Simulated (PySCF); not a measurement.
Isomers C7H4ClNO:

A. SMILES c1cc(Cl)cc2c1onc2
B. `Clc1cccc2cnoc12`
C. SMILES Clc1noc2ccccc12
D. `c1(Cl)cc2ccoc2cn1`

Spectrum 1. 1H NMR (300 MHz, computed): δ 8.73 (m, 1H), 7.89 (d, 1H), 7.81 (d, 1H), 7.60 (m, 1H). 13C{1H} NMR (computed): δ 167.4 (C), 149.9 (CH), 134.6 (CH), 130.8 (C), 129.4 (CH), 128.1 (C), 124.6 (CH).

Spectrum 2. 1H NMR (300 MHz, computed): δ 8.09 (d, 1H), 7.89 (m, 1H), 7.88 (m, 1H), 7.71 (m, 1H). 13C{1H} NMR (computed): δ 171.8 (C), 159.5 (C), 134.6 (CH), 128.8 (CH), 127.9 (C), 126.3 (CH), 115.6 (CH).

Spectrum 3. 1H NMR (300 MHz, computed): δ 8.90 (s, 1H), 7.83 (m, 1H), 7.80 (s, 1H), 7.02 (m, 1H). 13C{1H} NMR (computed): δ 156.7 (C), 154.9 (CH), 154.9 (C), 143.6 (C), 137.5 (CH), 120.5 (CH), 112.4 (CH).

Spectrum 4. 1H NMR (300 MHz, computed): δ 8.67 (m, 1H), 8.01 (s, 1H), 7.87 (m, 1H), 7.79 (m, 1H). 13C{1H} NMR (computed): δ 169.0 (C), 149.0 (CH), 140.2 (C), 134.8 (CH), 130.6 (C), 126.8 (CH), 115.6 (CH).

PySCF 2.14.0 with density-fitted response routines calculation with geometry: GFN2-xTB and shielding tensors at PBE0/pcSseg-1 (GIAO); a single conformation, in vacuum, equivalent nuclei averaged, no relativistic terms.

Chemical shifts δ = σref − σ; 1H (σref 31.72) and 13C (σref 186.93) against TMS, all at this level. Where no couplings were computed, multiplicities follow the n + 1 count of equivalent neighbours, and m marks all less simple cases (inequivalent or close neighbours, rings, F or P nearby). Shifts are as computed. Against solution values, carbons near 30 ppm lie about +3 ppm off and those near 130 ppm about +5 ppm; carbons on Cl a further +6 ppm. Of 1211 compounds with measured shifts, 218 miss one by over three times the rms of a fit or turn the order of signals round; such compounds aren't used in these exercises. Carbons bonded to Cl come out too deshielded.

**Question.** Which spectrum belongs to which compound?

**Answer.** 1–B, 2–C, 3–D, 4–A.

- Spectrum 1 (B): 7 13C signals; δC 149.9 is an aromatic CH next to a ring nitrogen; δC 134.6 is an aromatic CH.
- Spectrum 2 (C): 7 13C signals; δC 134.6 is an aromatic CH; δC 128.8 is an aromatic CH.
- Spectrum 3 (D): 7 13C signals; δH 8.90 is the hydrogen on an aromatic CH next to a ring nitrogen; δH 7.83 is the hydrogen on an aromatic CH next to the ring oxygen.
- Spectrum 4 (A): 7 13C signals; δC 149.0 is an aromatic CH next to a ring nitrogen; δC 134.8 is an aromatic CH.

Time and hardware: 4 timed runs behind this (PBE0/pcSseg-1 NMR shielding; inputs of 14 atoms) needed 25 s to 1.7 min of wall time each, on one thread of Arm Neoverse V1 or Arm Neoverse V2 (where recorded). Some hosts were shared, so the times are rough.
